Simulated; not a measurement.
Born–Oppenheimer molecular dynamics of CH3BFNOS (9 atoms, charge 0, multiplicity 1). It starts from a relaxed structure.

Computed with UHF/STO-3G.

```
ensemble                      : NVE (velocity Verlet)
time step                     : 0.5 fs
steps asked                   : 168
starting velocities drawn for : 1500 K
masses                        : H 2.014 u
seed                          : 866041
```

First frame:

```xyz
9
Properties=species:S:1:pos:R:3
O 1.523 -0.569 0.579
C 0.228 -0.274 0.039
S -0.442 -1.684 -0.885
N -0.628 0.405 1.012
B -0.290 1.189 -0.021
F -0.406 2.361 -0.563
H 2.097 -0.683 -0.221
H -0.964 -0.959 -1.872
H -1.029 0.168 1.916
```

(1) What does the run give?

(2) What happens to the structure?

(3) How do temperature and energy run in time?

## Answers

(1) The run went to its last step.

* steps done: 168
* time covered: 84 fs
* mean temperature over the second half: 751 K
* spread of the potential energy over the second half: 12.1 meV per atom
* mean potential energy of the second half above the start: 75.6 meV per atom

The conserved energy stayed within 0.53 meV per atom of its start (net change 0.42 meV per atom), so the integration is sound. The temperature averaged 0.50 of the 1500 K drawn at the start: a run that starts near a minimum puts about half its kinetic energy into the potential. A run of 0.084 ps of so small a system gives no equilibrium averages. Limits of this set-up: minimal basis.

(2) The same pairs are bonded in the first frame and the last. Pairs count as bonded within 1.25 times the sum of covalent radii (0.12 Å more for H–H). The details hang on the random start.

(3) 
```csv
time (fs),T (K),potential energy less start (eV),conserved less start (meV/atom)
0.0,1500,0.000,0.00
7.0,596,0.821,0.41
14.0,498,0.910,0.40
21.0,871,0.571,0.23
28.0,834,0.606,0.32
35.0,789,0.646,0.30
42.0,513,0.896,0.33
49.0,757,0.675,0.30
56.0,889,0.556,0.35
63.0,662,0.761,0.36
70.0,614,0.804,0.26
77.0,975,0.477,0.21
84.0,690,0.737,0.42
```

The run took 8.9 min on 1 CPU thread of a shared host.
